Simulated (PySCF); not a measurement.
Lowest empty level (eV) of eight boron compounds: PBE beside r2SCAN, computed with PySCF for isolated molecules in the bases named; differences from unrounded values. The eight are the first of their class met in an unordered collection, after screening for sound electronic states; none was chosen by its value. Each molecule has one DFT geometry for both levels.

```tsv
molecule	basis	r2SCAN	PBE	difference
iminoborane (BH2N), SMILES B=N	def2-TZVPD	0.14	-0.33	-0.47
C2H4BN3, SMILES NB1N=CC=N1	def2-TZVP	-3.36	-3.46	-0.10
C3H6BFO, SMILES C=CB(F)CO	def2-TZVP	-2.43	-2.64	-0.21
C3H8BNO, SMILES C1OCB1NC	def2-TZVP	-0.03	-0.37	-0.34
C3H8BNO, SMILES C(B(O)N)C=C	def2-TZVP	-0.43	-0.68	-0.24
C3H7BO2, SMILES CB1OC[C@H]1O	def2-TZVP	-0.64	-1.03	-0.39
C3H6BNO, SMILES C#CB(N)OC	def2-TZVP	-0.89	-1.10	-0.21
C₂H₇BO₃, SMILES OB(CO)CO	def2-TZVP	-0.50	-0.88	-0.38
```

PBE lies below r2SCAN in 8 and above it in 0 of the eight; the mean signed difference is -0.29 and the largest -0.47 eV.
